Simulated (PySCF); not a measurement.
Averaged over atoms made equivalent by symmetry, fast rotation or ring inversion, one computed conformer, no solvent, relativity neglected. PBE0/pcSseg-1 with gauge-including orbitals; GFN2-xTB geometry; PySCF 2.14.

Shifts are taken against calculated references (same method and geometry level): TMS for ¹H, ¹³C. Shifts are as computed. Against solution values, carbons near 30 ppm lie about +3 ppm off and those near 130 ppm about +5 ppm. Of 1309 compounds with measured shifts, 239 miss one by over three times the rms of a fit or turn the order of signals round; such compounds aren't used in these exercises.

(1) Order these molecules by the shift of their most deshielded carbon-bound hydrogen, lowest δ first.
A. C/C(F)=C1\C=C(F)C1
B. FC1=C(F)CCC=C1
C. C[C@@H]1C(F)=C/C1=C\F
D. F/C=C1C=C\1CCF

(2) Order these molecules by the shift of their most shielded carbon-bound hydrogen, lowest δ first.
A. C[C@@H]1C(F)=C/C1=C\F
B. F/C=C1C=C\1CCF
C. FC1=C(F)CCC=C1

(3) How many ¹³C and ¹H signals does each give (equivalence by symmetry and fast rotation, but not about amide C–N or C=N bonds)? `C[C@@H]1C(F)=C/C1=C\F`, `FC1=C(F)CCC=C1`, `F/C=C1C=C\1CCF`, `C/C(F)=C1\C=C(F)C1`

Answers

(1) A (5.16 ppm, hydrogen on an alkene CH), B (6.19 ppm, hydrogen on an alkene CH), C (6.87 ppm, hydrogen on an alkene CH), D (8.05 ppm, hydrogen on an alkene CH).

(2) A (1.30 ppm, hydrogen on a methyl carbon), C (2.39 ppm, hydrogen on an allylic sp3 CH2), B (2.84 ppm, hydrogen on an allylic sp3 CH2).

(3) C[C@@H]1C(F)=C/C1=C\F: 6 C, 4 H; FC1=C(F)CCC=C1: 6 C, 4 H; F/C=C1C=C\1CCF: 6 C, 4 H; C/C(F)=C1\C=C(F)C1: 6 C, 3 H.

Time and hardware: 4 timed runs behind this (PBE0/pcSseg-1 NMR shielding; inputs of 14 atoms) took 18 to 36 s of wall time each, on one thread of various Arm Neoverse processors. The hosts were shared with other jobs.
